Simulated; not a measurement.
A made-up structure of C3H3B, closed shell:

| atom | x (Å) | y (Å) | z (Å) |
| --- | --- | --- | --- |
| B1 | -0.8732 | 0.7851 | -0.5908 |
| C2 | 0.5155 | 0.6996 | -0.6983 |
| C3 | -0.1760 | -0.2970 | 0.3402 |
| C4 | 1.1681 | -0.2934 | 0.2261 |
| H5 | -1.8648 | 0.5647 | -1.1298 |
| H6 | -0.8354 | -0.8424 | 1.0071 |
| H7 | 2.0000 | -0.6312 | 0.8098 |

It is relaxed with PBE-D4/def2-SVP and then PBE0-D4/def2-TZVP. Atoms count as bonded within 1.22 times the sum of their covalent radii (H–H: 0.88 Å). The end point is not checked to be a true minimum.

Does its bonding change? (Judge from chemistry; the calculation decides.)

By the calculation: Yes. Formed: none; broken: B1–C3.

Where it ends: The first stage lowers the energy by 1.76 eV in 15 steps. It ends as C₃H₃B ([BH][C]1[CH][CH]1):
```json
{"atom": "B1", "x (Å)": "-0.9604", "y (Å)": "0.8801", "z (Å)": "-1.1160"}
{"atom": "C2", "x (Å)": "-0.1994", "y (Å)": "0.1751", "z (Å)": "-0.2282"}
{"atom": "C3", "x (Å)": "0.0036", "y (Å)": "-0.7506", "z (Å)": "0.8987"}
{"atom": "C4", "x (Å)": "1.0714", "y (Å)": "-0.2680", "z (Å)": "0.3684"}
{"atom": "H5", "x (Å)": "-1.6142", "y (Å)": "1.4855", "z (Å)": "-1.8785"}
{"atom": "H6", "x (Å)": "-0.5071", "y (Å)": "-1.3665", "z (Å)": "1.6171"}
{"atom": "H7", "x (Å)": "2.1403", "y (Å)": "-0.1703", "z (Å)": "0.3027"}
```

Labels in which every atom is bracketed show which atoms are joined, not bond orders.

For scale, one of the runs: PBE0-D4/def2-TZVP relaxation, 142 basis functions, launched by `dft run in.yaml --threads 2 --pin off --events-out ev --progress --plain --max-ram 4352MiB`. Hardware: 2 CPU threads of an Intel Xeon Platinum 8175M, shared host. Wall time about 20 s.
